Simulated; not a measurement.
A basis-limit estimate, worked out

An elementary step of CH4BCl2F, closed shell (CH₃BCl₂ ([CH3][B]([Cl])[Cl]) + HF → BCl₂F ([F][B]([Cl])[Cl]) + CH₄; bonds formed: B1–F6, C2–H5; bonds broken: B1–C2, H5–F6). “Start” is the structure reached by relaxing down from the saddle towards the reactants; PBE0-D4/def2-TZVP structures. The saddle:

B1  (-0.825, 0.050, -0.118)
C2  (0.897, 0.084, -0.072)
Cl3  (-1.437, -0.866, -1.516)
Cl4  (-1.535, 1.645, 0.225)
H5  (0.092, -0.587, 0.852)
F6  (-0.975, -0.862, 1.189)
H7  (1.447, -0.829, -0.313)
H8  (1.389, 0.658, 0.719)
H9  (0.948, 0.707, -0.967)
(Å)

Program: an electronic-structure code. Basis: def2-TZVPP and def2-QZVPP. Cores are frozen in the correlated methods.

Energies in eV:

| quantity | saddle | start |
| --- | --- | --- |
| Hartree–Fock, triple zeta (X = 3) | -29481.67806 | -29483.81062 |
| Hartree–Fock, quadruple zeta (X = 4) | -29482.55922 | -29484.69966 |
| MP2 correlation, X = 3 | -26.02939 | -25.23434 |
| MP2 correlation, X = 4 | -28.27640 | -27.48473 |
| CCSD(T) correlation, X = 3 | -28.26640 | -27.56789 |

(1) Work out the barrier at the basis limit: extrapolate Hartree–Fock as E(X) = E∞ + A exp(−7.88 √X) and the MP2 correlation as E(X) = E∞ + B X^−2.97 (the exponents that Neese and Valeev fitted for def2-TZVPP and QZVPP), then add CCSD(T) − MP2 in triple zeta.

No T1 diagnostic of these runs exceeds 0.011.

Answers

(1) Each step is linear, so take the differences first (saddle − start): Hartree–Fock 2.13256 (X = 3) and 2.14044 (X = 4); MP2 correlation -0.79505 and -0.79167; CCSD(T) correlation -0.69851.
Two points give E∞ = E(4) + w [E(4) − E(3)], with w = 1/(exp(7.88 (2 − √3)) − 1) = 0.1377 for Hartree–Fock and w = 1/((4/3)^2.97 − 1) = 0.7407 for the correlation.
Hartree–Fock: 2.14044 + 0.1377 × 0.00788 = 2.1415 eV.
MP2 correlation: -0.79167 + 0.7407 × 0.00338 = -0.7892 eV.
CCSD(T) − MP2: -0.69851 − (-0.79505) = 0.0965 eV.
Sum: 2.1415 + (-0.7892) + 0.0965 = 1.4488 eV, or 33.41 kcal/mol. Plain CCSD(T) in triple zeta gives 1.4340 eV, so the larger basis shifts the result by 0.0148 eV.

Labels in which every atom is bracketed show which atoms are joined, not bond orders.

For scale, one of the runs: CCSD(T)/def2-TZVPP, 233 basis functions, launched by `dft run in.yaml --threads 4 --pin off --events-out ev --progress --plain --max-ram 9574MiB`. Time: 2.1 min of wall clock on 4 CPU threads of an Arm Neoverse V1; the host was shared. Peak host memory: 4.1 GiB.
